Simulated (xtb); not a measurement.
xtb input (GFN2-xTB):

```bash
xtb mol.xyz --gfn 2 --sp --chrg -1 --uhf 1
```
mol.xyz:
```
2

Ga    -0.00000000    -0.00000000    -0.87130525
Cl     0.00000000     0.00000000     1.58885075
```

Output:

```
-----------------------------------------------------------
     |                   =====================                   |
     |                           x T B                           |
     |                   =====================                   |
     |                         S. Grimme                         |
     |          Mulliken Center for Theoretical Chemistry        |
     |                    University of Bonn                     |
      -----------------------------------------------------------

   xtb is free software: you can redistribute it and/or modify it under
   the terms of the GNU Lesser General Public License as published by
   the Free Software Foundation, either version 3 of the License, or
   (at your option) any later version.

   xtb is distributed in the hope that it will be useful,
   but WITHOUT ANY WARRANTY; without even the implied warranty of
   MERCHANTABILITY or FITNESS FOR A PARTICULAR PURPOSE.  See the
   GNU Lesser General Public License for more details.

   Cite this work as:
   * C. Bannwarth, E. Caldeweyher, S. Ehlert, A. Hansen, P. Pracht,
     J. Seibert, S. Spicher, S. Grimme, WIREs Comput. Mol. Sci., 2020, 11,
     e01493. DOI: 10.1002/wcms.1493

   for GFN2-xTB:
   * C. Bannwarth, S. Ehlert and S. Grimme., J. Chem. Theory Comput., 2019,
     15, 1652-1671. DOI: 10.1021/acs.jctc.8b01176
   for GFN1-xTB:
   * S. Grimme, C. Bannwarth, P. Shushkov, J. Chem. Theory Comput., 2017,
     13, 1989-2009. DOI: 10.1021/acs.jctc.7b00118
   for GFN0-xTB:
   * P. Pracht, E. Caldeweyher, S. Ehlert, S. Grimme, ChemRxiv, 2019, preprint.
     DOI: 10.26434/chemrxiv.8326202.v1
   for GFN-FF:
   * S. Spicher and S. Grimme, Angew. Chem. Int. Ed., 2020, 59, 15665-15673.
     DOI: 10.1002/anie.202004239

   for ALPB and GBSA implicit solvation:
   * S. Ehlert, M. Stahn, S. Spicher, S. Grimme, J. Chem. Theory Comput.,
     2021, 17, 4250-4261. DOI: 10.1021/acs.jctc.1c00471

   for ddCOSMO and CPCM-X implicit solvation:
   * M. Stahn, S. Ehlert, S. Grimme, J. Phys. Chem. A,
     2023, XX, XXXX-XXXX. DOI: 10.1021/acs.jpca.3c04382

   for DFT-D4:
   * E. Caldeweyher, C. Bannwarth and S. Grimme, J. Chem. Phys., 2017,
     147, 034112. DOI: 10.1063/1.4993215
   * E. Caldeweyher, S. Ehlert, A. Hansen, H. Neugebauer, S. Spicher,
     C. Bannwarth and S. Grimme, J. Chem. Phys., 2019, 150, 154122.
     DOI: 10.1063/1.5090222
   * E. Caldeweyher, J.-M. Mewes, S. Ehlert and S. Grimme, Phys. Chem. Chem. Phys.
     2020, 22, 8499-8512. DOI: 10.1039/D0CP00502A

   for sTDA-xTB:
   * S. Grimme and C. Bannwarth, J. Chem. Phys., 2016, 145, 054103.
     DOI: 10.1063/1.4959605

   in the mass-spec context:
   * V. Asgeirsson, C. Bauer and S. Grimme, Chem. Sci., 2017, 8, 4879.
     DOI: 10.1039/c7sc00601b
   * J. Koopman and S. Grimme, ACS Omega 2019, 4, 12, 15120-15133.
     DOI: 10.1021/acsomega.9b02011

   for metadynamics refer to:
   * S. Grimme, J. Chem. Theory Comput., 2019, 155, 2847-2862
     DOI: 10.1021/acs.jctc.9b00143

   for SPH calculations refer to:
   * S. Spicher and S. Grimme, J. Chem. Theory Comput., 2021, 17, 1701-1714
     DOI: 10.1021/acs.jctc.0c01306

   for ONIOM refer to:
   * C. Plett, A. Katbashev, S. Ehlert, S. Grimme, M. Bursch,
     Phys. Chem. Chem. Phys., 2023, 25, 17860-17868. DOI: 10.1039/D3CP02178E

   for DIPRO refer to:
   * J. Kohn, N. Gildemeister, S. Grimme, D. Fazzi, A. Hansen,
     J. Chem. Phys., 2023, just accepted.

   for PTB refer to:
   * S. Grimme, M. Mueller, A. Hansen, J. Chem. Phys., 2023, 158, 124111.
     DOI: 10.1063/5.0137838

   with help from (in alphabetical order)
   P. Atkinson, C. Bannwarth, F. Bohle, G. Brandenburg, E. Caldeweyher
   M. Checinski, S. Dohm, S. Ehlert, S. Ehrlich, I. Gerasimov, C. Hölzer
   A. Katbashev, J. Kohn, J. Koopman, C. Lavigne, S. Lehtola, F. März, M. Müller,
   F. Musil, H. Neugebauer, J. Pisarek, C. Plett, P. Pracht, F. Pultar,
   J. Seibert, P. Shushkov, S. Spicher, M. Stahn, M. Steiner, T. Strunk,
   J. Stückrath, T. Rose, and J. Unsleber

   ID    Z sym.   atoms
    1   31 Ga     1
    2   17 Cl     2

           -------------------------------------------------
          |                Calculation Setup                |
           -------------------------------------------------

           -------------------------------------------------
          |                 G F N 2 - x T B                 |
           -------------------------------------------------

        Reference                      10.1021/acs.jctc.8b01176
      * Hamiltonian:
        H0-scaling (s, p, d)           1.850000    2.230000    2.230000
        zeta-weighting                 0.500000
      * Dispersion:
        s8                             2.700000
        a1                             0.520000
        a2                             5.000000
        s9                             5.000000
      * Repulsion:
        kExp                           1.500000    1.000000
        rExp                           1.000000
      * Coulomb:
        alpha                          2.000000
        third order                    shell-resolved
        anisotropic                    true
        a3                             3.000000
        a5                             4.000000
        cn-shift                       1.200000
        cn-exp                         4.000000
        max-rad                        5.000000

          ...................................................
          :                      SETUP                      :
          :.................................................:
          :  # basis functions                  20          :
          :  # atomic orbitals                  18          :
          :  # shells                            6          :
          :  # electrons                        11          :
          :  max. iterations                   250          :
          :  Hamiltonian                  GFN2-xTB          :
          :  restarted?                      false          :
          :  GBSA solvation                  false          :
          :  PC potential                    false          :
          :  electronic temp.          300.0000000     K    :
          :  accuracy                    1.0000000          :
          :  -> integral cutoff          0.2500000E+02      :
          :  -> integral neglect         0.1000000E-07      :
          :  -> SCF convergence          0.1000000E-05 Eh   :
          :  -> wf. convergence          0.1000000E-03 e    :
          :  Broyden damping             0.4000000          :
          :  net charge                         -1          :
          :  unpaired electrons                  1          :
          ...................................................

 iter      E             dE          RMSdq      gap      omega  full diag
   1     -5.9113928 -0.591139E+01  0.478E+00    0.00       0.0  T
   2     -5.9123465 -0.953732E-03  0.299E+00    0.00       1.0  T
   3     -5.9126110 -0.264493E-03  0.246E+00    0.00       1.0  T
   4     -5.9127389 -0.127940E-03  0.284E-01    0.00       1.0  T
   5     -5.9127535 -0.146067E-04  0.151E-01    0.00       1.0  T
   6     -5.9127704 -0.168533E-04  0.119E-01    0.00       1.0  T
   7     -5.9127709 -0.497493E-06  0.766E-03    0.00       9.2  T
   8     -5.9127709 -0.138069E-07  0.182E-03    0.00      38.8  T
   9     -5.9127709 -0.141857E-09  0.678E-04    0.00     104.2  T
  10     -5.9127709 -0.162892E-11  0.251E-04    0.00     281.5  T

   *** convergence criteria satisfied after 10 iterations ***

         #    Occupation            Energy/Eh            Energy/eV
      -------------------------------------------------------------
         1        2.0000           -0.8319754             -22.6392
         2        2.0000           -0.2414462              -6.5701
         3        2.0000           -0.2079976              -5.6599
         4        2.0000           -0.2079976              -5.6599
         5        2.0000           -0.1772964              -4.8245
         6        0.5000            0.0101303               0.2757 (HOMO)
         7        0.5000            0.0101303               0.2757 (LUMO)
         8                          0.0742078               2.0193
         9                          0.1778335               4.8391
        10                          0.1778335               4.8391
        11                          0.2410642               6.5597
       ...                                ...                  ...
        18                          0.7298715              19.8608
      -------------------------------------------------------------
                  HL-Gap            0.0000000 Eh            0.0000 eV
             Fermi-level           -0.0367264 Eh           -0.9994 eV

 SCC (total)                   0 d,  0 h,  0 min,  0.005 sec
 SCC setup                      ...        0 min,  0.000 sec (  3.267%)
 Dispersion                     ...        0 min,  0.000 sec (  1.074%)
 classical contributions        ...        0 min,  0.000 sec (  0.588%)
 integral evaluation            ...        0 min,  0.001 sec ( 18.479%)
 iterations                     ...        0 min,  0.003 sec ( 54.375%)
 molecular gradient             ...        0 min,  0.001 sec ( 16.571%)
 printout                       ...        0 min,  0.000 sec (  5.208%)

         :::::::::::::::::::::::::::::::::::::::::::::::::::::
         ::                     SUMMARY                     ::
         :::::::::::::::::::::::::::::::::::::::::::::::::::::
         :: total energy              -5.912583832706 Eh    ::
         :: gradient norm              0.003753394600 Eh/a0 ::
         :: HOMO-LUMO gap              0.000000000000 eV    ::
         ::.................................................::
         :: SCC energy                -5.912770892042 Eh    ::
         :: -> isotropic ES            0.120430169929 Eh    ::
         :: -> anisotropic ES         -0.001339040115 Eh    ::
         :: -> anisotropic XC         -0.000726792134 Eh    ::
         :: -> dispersion             -0.000882818152 Eh    ::
         :: repulsion energy           0.000187059336 Eh    ::
         :: add. restraining           0.000000000000 Eh    ::
         :: total charge              -1.000000000000 e     ::
         :::::::::::::::::::::::::::::::::::::::::::::::::::::

           -------------------------------------------------
          |                Property Printout                |
           -------------------------------------------------

    * Orbital Energies and Occupations

         #    Occupation            Energy/Eh            Energy/eV
      -------------------------------------------------------------
         1        2.0000           -0.8319754             -22.6392
         2        2.0000           -0.2414462              -6.5701
         3        2.0000           -0.2079976              -5.6599
         4        2.0000           -0.2079976              -5.6599
         5        2.0000           -0.1772964              -4.8245
         6        0.5000            0.0101303               0.2757 (HOMO)
         7        0.5000            0.0101303               0.2757 (LUMO)
         8                          0.0742078               2.0193
         9                          0.1778335               4.8391
        10                          0.1778335               4.8391
        11                          0.2410642               6.5597
        12                          0.2410642               6.5597
        13                          0.2798773               7.6158
        14                          0.2798773               7.6158
        15                          0.2862354               7.7889
        16                          0.2864805               7.7955
        17                          0.2864805               7.7955
Note: The following floating-point exceptions are signalling: IEEE_UNDERFLOW_FLAG IEEE_DENORMAL
normal termination of xtb
        18                          0.7298715              19.8608
      -------------------------------------------------------------
                  HL-Gap            0.0000000 Eh            0.0000 eV
             Fermi-level           -0.0367264 Eh           -0.9994 eV

     #   Z          covCN         q      C6AA      α(0)
     1  31 Ga       0.723    -0.406   355.141    48.198
     2  17 Cl       0.723    -0.594   118.905    16.679

 Mol. C6AA /au·bohr⁶  :        841.822152
 Mol. C8AA /au·bohr⁸  :      70073.351205
 Mol. α(0) /au        :         64.876395

Wiberg/Mayer (AO) data.
largest (>0.10) Wiberg bond orders for each atom

 ---------------------------------------------------------------------------
     #   Z sym  total        # sym  WBO       # sym  WBO       # sym  WBO
 ---------------------------------------------------------------------------
     1  31 Ga   0.755 --     2 Cl   0.755
     2  17 Cl   0.755 --     1 Ga   0.755
 ---------------------------------------------------------------------------

Topologies differ in total number of bonds
Writing topology from bond orders to xtbtopo.mol

molecular dipole:
                 x           y           z       tot (Debye)
 q only:        0.000       0.000      -1.116
   full:       -0.000       0.000      -1.090       2.771
molecular quadrupole (traceless):
                xx          xy          yy          xz          yz          zz
 q only:        3.229       0.000       3.229       0.000       0.000      -6.457
  q+dip:        4.115       0.000       4.115      -0.000       0.000      -8.230
   full:        4.301      -0.000       4.301      -0.000       0.000      -8.602

           -------------------------------------------------
          | TOTAL ENERGY               -5.912583832706 Eh   |
          | GRADIENT NORM               0.003753394600 Eh/α |
          | HOMO-LUMO GAP               0.000000000000 eV   |
           -------------------------------------------------

------------------------------------------------------------------------
------------------------------------------------------------------------
 total:
 SCF:
```
